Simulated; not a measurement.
C6H22Si6⁻, a cluster cut from zinc blende SiC (hydrogen-capped), relaxed as a doublet with UKS PBE-D4/def2-SVP, starting from the PBE-D4/def2-SVP geometry of the neutral singlet. Force threshold 0.03 eV/Å.

The highest occupied level of the relaxed charge -1 doublet lies above zero (up to 2.30 eV). By energy differences it is unbound by 0.95 eV (each at its own geometry, against the charge 0 singlet, at PBE0-D4/def2-TZVP) and held by the finite basis.

Start:

```xyz
34

Si    1.952    1.487    2.290
Si   -0.004    1.585   -1.791
Si    1.842   -1.695    2.237
Si   -0.112   -1.520   -1.844
Si   -0.475    0.001    0.909
Si   -2.466    0.140   -3.167
C     2.414   -0.137    3.156
C     0.349    0.001   -0.803
C     0.092    1.499    1.925
C    -1.849    1.661   -2.215
C    -0.015   -1.567    1.874
C    -1.958   -1.452   -2.269
H     2.721    1.598    0.997
H     2.335    2.668    3.147
H     0.801    1.573   -3.067
H     0.413    2.807   -1.008
H     2.603   -1.817    0.941
H     2.140   -2.928    3.054
H     0.693   -1.521   -3.120
H     0.216   -2.793   -1.103
H    -1.975    0.056    0.724
H    -1.853    0.142   -4.545
H    -3.965    0.195   -3.330
H     3.513   -0.178    3.316
H     1.945   -0.137    4.166
H     1.450   -0.040   -0.633
H    -0.178    2.443    1.405
H    -0.458    1.496    2.892
H    -2.058    2.576   -2.810
H    -2.428    1.751   -1.270
H    -0.348   -2.471    1.322
H    -0.565   -1.558    2.841
H    -2.229   -2.329   -2.895
H    -2.544   -1.534   -1.327
```

Question: Estimate the energy that the relaxation releases and the steps that it takes.

Answer: 6.1 kcal/mol, in 10 steps; 85 s on 2 threads of AMD EPYC 7R13 on a shared host and a share (18 GiB) of an NVIDIA H100 80GB HBM3. The force fell under the threshold at step 7, but the optimiser went on and released 0.004 eV more. No frequencies were taken in this run, so the end may be a saddle point.

Question: Does the start keep its bonding and symmetry?

Answer: By distances, no bond broke or formed. The bond that changes most is Si1–H14, from 1.51 to 1.54 Å (atoms count from 1). Point group Cs at the start, Cs at the end, both within 0.05 Å.

Question: Predict the relaxed structure.

Answer: 
```xyz
34

Si    1.969    1.477    2.407
Si   -0.025    1.553   -1.954
Si    1.859   -1.691    2.353
Si   -0.131   -1.481   -2.005
Si   -0.242   -0.005    0.794
Si   -2.552    0.141   -3.099
C     2.370   -0.139    3.317
C     0.462    0.000   -0.982
C     0.167    1.523    1.851
C    -1.907    1.674   -2.199
C     0.058   -1.593    1.798
C    -2.017   -1.462   -2.252
H     2.939    1.730    1.279
H     2.196    2.624    3.409
H     0.729    1.742   -3.255
H     0.383    2.778   -1.117
H     2.810   -1.972    1.216
H     2.005   -2.884    3.316
H     0.609   -1.678   -3.313
H     0.190   -2.759   -1.211
H    -1.770    0.052    0.600
H    -2.125    0.151   -4.550
H    -4.087    0.196   -3.130
H     3.455   -0.181    3.559
H     1.831   -0.137    4.296
H     1.572   -0.040   -0.904
H    -0.014    2.444    1.250
H    -0.508    1.575    2.744
H    -2.167    2.595   -2.768
H    -2.400    1.753   -1.201
H    -0.186   -2.477    1.167
H    -0.620   -1.627    2.690
H    -2.339   -2.343   -2.851
H    -2.515   -1.540   -1.257
```
Bond lengths: 13 × C–Si 1.89 to 1.91 Å; 11 × C–H 1.11 to 1.12 Å; 11 × H–Si 1.51 to 1.54 Å.
